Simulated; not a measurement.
Values are calculated unless marked as measured or tabulated.
Species: Sb VIII. Configuration: [Ar] 3d10 4s2 4p5 4d9 (not the ground configuration).

Code: a radial shooting solver on a logarithmic mesh with Libxc functionals. Model: scalar-relativistic Kohn-Sham, LDA (Slater exchange, Perdew-Wang correlation), spin-polarised, spherical densities, finite nucleus; open shells are filled with parallel spins first (spin-orbit coupling, left out, can overturn this in heavy ions); Fermi nuclear charge, rms radius 4.6802 fm.

Energy parts (Ry):
| part | energy |
|---|---|
| total | -12919.16723 |
| kinetic | 13509.10799 |
| electron-nucleus | -30911.76390 |
| Hartree | 4805.41019 |
| exchange-correlation | -321.92151 |

Orbitals (lengths in bohr, moments of r in powers of bohr; r(max) is where P^2 peaks):
| orbital | occ. | eigenvalue (Ry) | r(max) | <1/r> |
|---|---|---|---|---|
| 1s up | 1 | -2232.957 | 0.01837 | 54.27 |
| 1s down | 1 | -2232.931 | 0.01837 | 54.27 |
| 2s up | 1 | -346.7108 | 0.1038 | 12.40 |
| 2s down | 1 | -346.6698 | 0.1038 | 12.40 |
| 2p up | 3 | -312.3026 | 0.08305 | 11.91 |
| 2p down | 3 | -312.2604 | 0.08305 | 11.91 |
| 3s up | 1 | -74.33077 | 0.3002 | 4.419 |
| 3s down | 1 | -74.28801 | 0.3002 | 4.419 |
| 3p up | 3 | -63.10843 | 0.2935 | 4.208 |
| 3p down | 3 | -63.06208 | 0.2935 | 4.209 |
| 3d up | 5 | -45.93135 | 0.2438 | 3.979 |
| 3d down | 5 | -45.88013 | 0.2439 | 3.980 |
| 4s up | 1 | -18.56802 | 0.7176 | 1.793 |
| 4s down | 1 | -18.40531 | 0.7173 | 1.792 |
| 4p up | 3 | -15.04566 | 0.7539 | 1.648 |
| 4p down | 2 | -14.88712 | 0.7539 | 1.645 |
| 4d up | 5 | -9.82441 | 0.8212 | 1.397 |
| 4d down | 4 | -9.68044 | 0.8224 | 1.391 |

The highest occupied level is 4d down at -131.71 eV. The spin density at the nucleus is -1.424 e/bohr^3 (1s -1.154, 2s -0.449, 3s -0.141, 4s 0.320). Summed over all electrons, <r^2> = 16.85 bohr^2, which gives a Langevin (diamagnetic) susceptibility term of -13.3 x 10^-6 cm^3/mol. The density falls to 0.001 e/bohr^3 at r = 2.40 bohr.

The run behind this took 0.16 s of wall time on one thread (processor not recorded).
